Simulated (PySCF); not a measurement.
Saddle point of CH₄F₂Si, singlet (CH₃FSi ([CH3][Si][F]) + HF → SiF₂ + CH₄; bonds formed: Si1–F4, C2–H3; bonds broken: Si1–C2, H3–F4), PBE0-D4/def2-TZVP structure:

```json
{"atom": "Si1", "x (Å)": "-0.7339", "y (Å)": "1.2317", "z (Å)": "-0.0547"}
{"atom": "C2", "x (Å)": "0.7759", "y (Å)": "-0.1628", "z (Å)": "0.0734"}
{"atom": "H3", "x (Å)": "-0.5712", "y (Å)": "-0.5091", "z (Å)": "0.5855"}
{"atom": "F4", "x (Å)": "-1.5975", "y (Å)": "-0.2973", "z (Å)": "0.8781"}
{"atom": "F5", "x (Å)": "-1.2966", "y (Å)": "0.7542", "z (Å)": "-1.4955"}
{"atom": "H6", "x (Å)": "1.2048", "y (Å)": "0.1108", "z (Å)": "-0.8962"}
{"atom": "H7", "x (Å)": "0.7597", "y (Å)": "-1.2665", "z (Å)": "0.0411"}
{"atom": "H8", "x (Å)": "1.4587", "y (Å)": "0.1389", "z (Å)": "0.8682"}
```

Energies are electronic, without zero-point energy. Barriers and step energies count from the start structure reached by relaxing down the imaginary mode; all methods use the PBE0-D4 structures, on which another method's saddle can fall below an end. PySCF 2.14 with density fitting (its default auxiliary sets; JK sets also for MP2 and CCSD(T)); basis: def2-TZVPP, with def2-QZVPP for the basis limit; cores frozen in the correlated methods. B3LYP uses VWN-RPA correlation. Extrapolation: Hartree–Fock as exp(−7.88 √X), correlation as X^−2.97.

```tsv
method	barrier (kcal/mol)	step energy (kcal/mol)
SPW92	?	-39.84
PBE-D4	?	-42.75
r2SCAN-D4	8.21	-44.93
PBE0-D4	9.62	-43.07
B3LYP-D4	12.17	-46.29
BHLYP-D4	16.02	-46.89
wB97M-V	11.72	-45.20
HF	25.28	-49.99
MP2	?	-45.76
CCSD	16.28	-45.94
CCSD(T)	14.19	-45.41
```

Question: Fill in the withheld barriers. (To be estimated.)

Answer: The calculation gives: SPW92 0.80; PBE-D4 6.48; MP2 12.22 kcal/mol. Each is the energy of the saddle less that of the start structure, by the same method.

For comparison, the barrier by CCSD(T) at an estimated basis limit (MP2 extrapolated from triple and quadruple zeta, plus CCSD(T) − MP2 in triple zeta) is 13.81 kcal/mol.

No T1 diagnostic of these runs exceeds 0.014. The restricted Hartree–Fock reference is unstable towards an unrestricted one at one or more of these structures.

Labels in which every atom is bracketed show which atoms are joined, not bond orders.

For scale, one of the runs: CCSD(T)/def2-TZVPP, 191 basis functions, launched by `OMP_NUM_THREADS=4 python run.py`. Time: 4.5 min of wall clock on 4 CPU threads of an Intel Xeon Platinum 8375C; the host was shared. Peak host memory: 2.4 GiB.
